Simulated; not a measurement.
Calculated with an electronic-structure code (gas phase, PBE0-D4/def2-TZVP geometries, no zero-point term in ΔE). CCSD(T)/CBS adds triple-zeta CCSD(T) − MP2 to the extrapolated MP2 energy (def2 sets, frozen cores). DFT in def2-TZVPP. B3LYP here is the variant with VWN-RPA as its local correlation; programs differ in this. Each species was taken in one conformer, which may not be the lowest.

`CC(F)[SiH2]F` + `CCN` → `NC[SiH2]F` + `CC(C)F`  (formal exchange of groups at the Si–C bond)

| level | ΔE (kcal/mol) | difference from CCSD(T)/CBS |
| --- | --- | --- |
| PBE-D4 | -5.6 | 1.0 |
| PBE0-D4 | -6.2 | 0.4 |
| B3LYP-D4 | -5.8 | 0.8 |
| PBE | -5.7 | 0.9 |
| r2SCAN | -6.3 | 0.3 |
| B3LYP | -6.0 | 0.6 |
| HF/def2-TZVPP | -6.9 | -0.3 |
| MP2/def2-TZVPP | -6.9 | -0.3 |
| SCS-MP2/def2-TZVPP | -6.6 | 0.0 |
| CCSD(T)/def2-TZVPP | -6.5 | 0.1 |
| HF/def2-QZVPP | -6.9 | -0.3 |
| MP2/def2-QZVPP | -7.0 | -0.4 |
| SCS-MP2/def2-QZVPP | -6.6 | 0.0 |
| HF/CBS(def2) | -6.9 | -0.3 |
| MP2/CBS(def2) | -7.0 | -0.4 |
| CCSD/CBS(def2) | -6.7 | -0.1 |
| CCSD(T)/CBS | -6.6 | 0 |

Largest T1 diagnostic among the species: 0.011.

CCSD(T)/CBS has its own doubt, a few kJ/mol and more with outer-core shells, so smaller differences from it don't rank the levels.

Wall-clock times of runs on species here (10 to 11 atoms): PBE-D4/def2-TZVPP single point (4 runs), 1.2 to 3.2 s each on 2 to 4 threads; PBE0-D4/def2-TZVP vibrational analysis (3 runs), 47 s to 2.5 min each on 2 threads. They ran on Arm Neoverse V1 or Arm Neoverse V2 (where recorded). Some hosts were shared with other jobs. The program was a development build.
